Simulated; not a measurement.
Bonds to the group Y in football cage [(HSn)11(YSn)O14(OH)6]2+, six-coordinate site. Gas-phase values, no solvent. Each species was relaxed from one start; no search for lower structures was made at this level. In the def2 sets, heavy atoms carry core potentials. Strings in code marks are SMILES.

Quantity: electronic energy of isomers of C4H26O20Sn12 (charge +2) relative to football cage [(HSn)11(tert-butylSn)O14(OH)6]2+, six-coordinate site, in eV.

Species formed or compared: football cage [(HSn)11(n-butylSn)O14(OH)6]2+, six-coordinate site (charge +2, multiplicity 1), with this geometry (Å):

```xyz
62

Sn     2.3293    -0.1028    -1.3995
Sn     0.7590     2.7361    -0.9107
Sn    -2.5088     2.7855    -1.2829
Sn    -4.1751    -0.0171    -0.8605
Sn    -2.5923    -2.8552    -1.3567
Sn     0.6770    -2.9104    -0.9735
O      1.7091     1.2231     0.1521
O     -0.9911     2.8272     0.2196
O     -3.3072     1.5234     0.2409
O     -3.3555    -1.6092     0.2015
O     -1.0822    -2.9708     0.1417
O      1.6662    -1.4412     0.1142
Sn     1.1169    -0.1310     1.7534
Sn    -1.8200     1.6194     1.8017
Sn    -1.8667    -1.7877     1.7557
O     -0.8656    -0.0866     0.9538
O      0.0729     1.4781     2.8079
O     -2.6790    -0.0835     2.8130
O      0.0826    -1.8253     2.6749
O      1.5215     1.4936    -2.4714
O     -0.7575     2.8507    -2.4088
O     -3.5052     1.3197    -2.3820
O     -3.5460    -1.3338    -2.4167
O     -0.8399    -2.9449    -2.4802
O      1.4758    -1.6511    -2.5075
Sn     0.0388     1.6660    -4.0213
Sn    -2.9394     0.0037    -3.9911
Sn    -0.0091    -1.7444    -4.0602
O     -0.9577    -0.0341    -3.2103
O     -1.8973     1.6180    -4.9694
O     -1.9427    -1.6143    -5.0088
O      0.8639    -0.0385    -5.0527
H      4.0306    -0.1244    -1.5711
H      1.6232     4.2057    -0.7807
H     -3.3432     4.2733    -1.3875
H     -5.8754     0.0079    -0.6889
H     -3.4705    -4.3143    -1.4986
H      1.5006    -4.4049    -0.8804
H     -2.5270     2.8586     2.7582
H     -2.6134    -3.0125     2.7002
H      0.4781     2.1922     3.3364
H     -3.4846    -0.0759     3.3654
H      0.2218    -2.1082     3.5993
H      0.7499     2.9025    -4.9761
H     -4.3789     0.0374    -4.9252
H      0.6662    -2.9739    -5.0498
H     -2.2468     2.2330    -5.6423
H     -2.3132    -2.2088    -5.6890
H      1.5992    -0.0414    -5.6952
C      2.9359    -0.1386     2.9251
C      2.7032    -0.2891     4.4284
C      4.0066    -0.2166     5.2478
C      4.7141     1.1386     5.1965
H      3.5390    -0.9676     2.5018
H      3.4283     0.8178     2.6574
H      2.0031     0.4974     4.7895
H      2.2076    -1.2627     4.6358
H      3.7556    -0.4640     6.3008
H      4.6946    -1.0204     4.9049
H      5.6034     1.1449     5.8564
H      5.0712     1.3936     4.1774
H      4.0460     1.9577     5.5372
```

### Question
Give the electronic energy of isomers of C4H26O20Sn12 (charge +2) relative to football cage [(HSn)11(tert-butylSn)O14(OH)6]2+, six-coordinate site at the level CAM-B3LYP-D3(BJ)/def2-SVP // PBE-D3(BJ)/def2-SVP.

### Answer
0.105 eV.
